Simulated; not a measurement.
A set of 12 reactions (redistribution), with CCSD(T)/CBS values in kJ/mol:

```json
{"reaction": "`[OH][GeH2][I]` + `COC[SiH2]O` → `C[O][GeH2][I]` + `OC[SiH2]O`", "ΔE": "21.2"}
{"reaction": "`[BH2][GeH2][CH2][SiH3]` + `C=C([SiH3])[SiH2][SiH3]` → `[BH2][GeH2][SiH2][SiH3]` + `C=C([SiH3])C[SiH3]`", "ΔE": "1.8"}
{"reaction": "`[F][Cd][SH]` + `[F][Hf]([F])([SH])[SH]` → `[SH][Cd][SH]` + `[F][Hf]([F])([F])[SH]`", "ΔE": "-137.5"}
{"reaction": "`C[SiH2]C(F)BF` + `FBF` → `FBBF` + `C[SiH2]C(F)F`", "ΔE": "275.9"}
{"reaction": "`[BH2][GeH2][CH2][SiH3]` + `P[SiH]1CC1` → `[BH2][GeH2][PH2]` + `[SiH3]C[SiH]1CC1`", "ΔE": "-13.3"}
{"reaction": "`C[SiH](F)[O][AlH2]` + `O[SiH2]N[SiH](O)O` → `C[SiH](F)N[SiH](O)O` + `O[SiH2][O][AlH2]`", "ΔE": "5.8"}
{"reaction": "`[CH3][SnH]([CH3])[SiH3]` + `[OH][GeH2][O][SiH3]` → `[SiH3][O][GeH2][SiH3]` + `[CH3][SnH]([CH3])[OH]`", "ΔE": "27.9"}
{"reaction": "`OB(F)[SiH3]` + `C[B-]1(F)OC(C(F)(F)F)=CC(C(F)(F)F)=[O+]1` → `O[B-]1(F)OC(C(F)(F)F)=CC(C(F)(F)F)=[O+]1` + `CB(F)[SiH3]`", "ΔE": "39.8"}
{"reaction": "`C[S][GaH][Cl]` + `BC#N` → `N#[C][GaH][Cl]` + `BSC`", "ΔE": "-2.1"}
{"reaction": "`C[SiH](S)O[SiH3]` + `C[Si](C)(F)S` → `C[SiH](C)O[SiH3]` + `C[Si](F)(S)S`", "ΔE": "5.3"}
{"reaction": "`C[NH][SnH]([Cl])[O]C` + `C[Si]1(F)CS1` → `C[NH][SnH]([F])[O]C` + `C[Si]1(Cl)CS1`", "ΔE": "71.3"}
{"reaction": "`CB[SiH2]C` + `B[N](C)[ZnH]` → `BB[SiH2]C` + `C[N](C)[ZnH]`", "ΔE": "230.4"}
```

Computed with an electronic-structure code on PBE0-D4/def2-TZVP structures; ΔE is electronic, products minus reactants. CCSD(T)/CBS adds triple-zeta CCSD(T) − MP2 to the extrapolated MP2 energy (def2 sets, frozen cores). This one scheme is used for every species. Functionals use def2-TZVPP. Elements past krypton have def2 core potentials. For Cd, Ga, Ge, Hf, I, Sn outer-core shells are correlated without core-valence functions, which leaves a few kJ/mol of doubt a bond. Scalar relativity is left out up to krypton. Each species was taken in one conformer, which may not be the lowest.

(1) Give the mean, mean absolute and largest difference (level minus CCSD(T)/CBS, kJ/mol) for: PBE-D4, r2SCAN-D4, ωB97X-V, B2PLYP, PBE, r2SCAN, HF/def2-TZVPP, MP2/def2-TZVPP, CCSD/def2-TZVPP, CCSD(T)/def2-TZVPP, HF/def2-QZVPP, SCS-MP2/def2-QZVPP, HF/CBS(def2), CCSD/CBS(def2). (Best estimate.)

The largest T1 diagnostic in the set is 0.016, for `[F][Hf]([F])([F])[SH]` (customary mark 0.02).

CCSD(T)/CBS is a level of theory with its own doubt, and the functionals carry their triple-zeta basis error, so these figures describe this set and don't rank the functionals.

Answers

(1) The calculation gave: 
```csv
level,mean,mean absolute,largest
PBE-D4,-4.6,5.6,-16.1
r2SCAN-D4,-1.8,3.2,-9.9
ωB97X-V,-2.6,3.0,-12.0
B2PLYP,-1.3,1.7,-3.9
PBE,-5.6,6.0,-16.1
r2SCAN,-2.1,3.2,-9.9
HF/def2-TZVPP,-0.5,5.8,12.1
MP2/def2-TZVPP,2.1,4.2,11.9
CCSD/def2-TZVPP,0.0,2.2,5.8
CCSD(T)/def2-TZVPP,0.2,1.8,-7.1
HF/def2-QZVPP,-0.4,5.5,11.4
SCS-MP2/def2-QZVPP,0.9,2.0,5.7
HF/CBS(def2),-0.4,5.5,11.4
CCSD/CBS(def2),-0.2,1.1,2.3
```

Wall-clock times of runs on species here (4 to 20 atoms): PBE-D4/def2-TZVPP single point (47 runs), 0.75 to 11 s each on 2 to 11 threads, plus one NVIDIA H100 GPU for 10 of the runs; r2SCAN-D4/def2-TZVPP single point (47 runs), 1.5 to 14 s each on 2 to 11 threads, plus one NVIDIA H100 GPU for 10 of the runs; wB97X-V/def2-TZVPP single point (47 runs), 2.2 to 26 s each on 2 to 11 threads, plus one NVIDIA H100 GPU for 10 of the runs; CCSD(T)/def2-QZVPP single point (3 runs), 6 to 46 s each on 2 threads, plus one NVIDIA H100 GPU for one of the runs; PBE0-D4/def2-TZVP relaxation (47 runs), 5.5 s to 6.5 min each on 2 to 11 threads, plus one NVIDIA H100 GPU for 10 of the runs; PBE0-D4/def2-TZVP vibrational analysis (25 runs), 11 s to 6.6 min each on 2 to 4 threads, plus one NVIDIA H100 GPU for one of the runs. They ran on various AMD EPYC, Arm Neoverse and Intel Xeon processors (where recorded). Some hosts and some GPUs were shared with other jobs. The program was a development build.
